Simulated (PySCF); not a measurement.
## What settings do to a single point of Ce(OCH3)3

The sound run of Ce(OCH3)3 (singlet in the valence; each metal's 4f electrons, 1 of them, lie in its core potential, out of spins and levels) uses PySCF 2.14.0, RKS PBE0, Ce lcecp-1-SVP with ECP47, O def2-SVP, C def2-SVP, H def2-SVP; non-relativistic Hamiltonian with scalar-relativistic core potentials where named; density fitting; no spin-orbit coupling, grid (50, 194), threshold 1e-8 Eh and 55 cycles, at the relaxed geometry:

```xyz
16

Ce    0.0007    0.0000   -0.0011
O     2.1645    0.0046    0.0037
C     3.5436   -0.0008   -0.0006
H     3.9620    0.7094   -0.7424
H     3.9634    0.2895    0.9838
H     3.9602   -0.9998   -0.2419
O    -1.0846    1.8715   -0.0073
C    -1.7708    3.0678   -0.0084
H    -2.3533    3.2129   -0.9407
H    -2.4958    3.1338    0.8280
H    -1.0946    3.9417    0.0844
O    -1.0763   -1.8764    0.0023
C    -1.7727   -3.0667    0.0093
H    -1.6592   -3.6207   -0.9445
H    -1.4260   -3.7487    0.8119
H    -2.8609   -2.9179    0.1634
```

There Ce1 has a Mulliken charge of 1.33 e and the dipole about the centre of mass is 0.01 D. Each run below changes one thing and starts from free metal ions and neutral atoms unless it says otherwise; with 55 cycles, smearing, a level shift and second-order steps follow where DIIS fails, and their cycles count. Energy shifts count from the sound run. On f atoms grids over 110 angular points are at least (60, 302).

| change | outcome | cycles | energy shift (eV) | largest force component (eV/Å) | charge on Ce1 (e) | dipole about the centre of mass (D) |
| --- | --- | --- | --- | --- | --- | --- |
| spin (2S) set to 1, limit 79 cycles | refused | – | – | – | – | – |
| grid (99, 590) | converged | 9 | -0.0014 | 0.01 | 1.33 | 0.01 |
| threshold 0.0001 | converged | 6 | 0.0000 | 0.01 | 1.33 | 0.01 |

Q: How does the run with this change end: start from the bare core Hamiltonian, limit 65 cycles?

A: outcome converged, cycles 18, energy shift (eV) 0.0000, largest force component (eV/Å) 0.01, charge on Ce1 (e) 1.33, dipole about the centre of mass (D) 0.01.

Forces carry noise of the integration grid, about 0.01 to 0.03 eV/Å.

No frequency check is given that shows the relaxed geometry to be a minimum, and it was reached by following one of several unstable modes of a saddle point. An lcecp potential fixes the number of 4f electrons, so in runs with it no electron can move into or out of that shell.

Time and hardware: 5 of the runs behind this (PySCF; inputs of 16 atoms) needed 14 to 63 s of wall time each (median 44 s), on 4 threads of AMD EPYC 7R43 (Zen 3). The hosts were shared, so the times are rough.
